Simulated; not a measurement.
Results of a calculation; reference values are marked as such.
All-electron atom: the hassium ion Hs+ in [Rn] 5f14 6d5 7s1.75 7d0.25 (fractional occupations, a model configuration). Code: a radial shooting solver on a logarithmic mesh with Libxc functionals. Model: Dirac Kohn-Sham, LDA (Slater exchange, Perdew-Wang correlation), spin-unpolarised, spherical densities, point nucleus; open shells fill j = l - 1/2 first.

Normalised radial functions P(r) = r R(r) (large component), r in bohr:

```
   r/bohr * 7s1/2, o 6d3/2, + 7p3/2 (the largest magnitude, 0.786, reaches the edge; | marks zero, & curves that meet)
   0.0026                             & *
 0.003667                             & *
 0.005132                             & *
 0.007239                             o&
  0.01021                             &+
   0.0144                            *|o+
  0.02032                          *  |o+
  0.02866                          *  | +o
  0.04043                           * |+   o
  0.05702                            +| *   o
  0.08044                          +  |   * o
   0.1135                           + |o*
     0.16                       o*    | +
   0.2258                    o    *   |   +
   0.3159                             &    *
   0.4456                       +     |      *    o
   0.6286                       *   + |        o
   0.8867                 * o         |      +
    1.251   o                         | *     +
    1.764  o                       +  |                   *
    2.489           o  +              |                        *
     3.51         +           o       |              *
    4.952               +           o |    *
    6.985                       +     o*
    9.853                            +&
     13.9                             &
     19.6                             &
```

7s1/2: eigenvalue -16.762 eV, 6 radial nodes at r = 0.0110, 0.0478, 0.124, 0.269, 0.550, 1.21 bohr, <r> = 2.59 bohr, 90 % of the charge inside 3.73 bohr. 6d3/2: eigenvalue -16.351 eV, 3 radial nodes at r = 0.121, 0.313, 0.750 bohr, <r> = 1.88 bohr, 90 % of the charge inside 2.85 bohr. 7p3/2 (empty): eigenvalue -7.440 eV, 5 radial nodes at r = 0.0509, 0.141, 0.315, 0.671, 1.64 bohr, <r> = 3.94 bohr, 90 % of the charge inside 5.79 bohr.

Timing: the run behind this took 0.26 s of wall time on one thread of Arm Neoverse V2. The host was shared, so the time is rough.
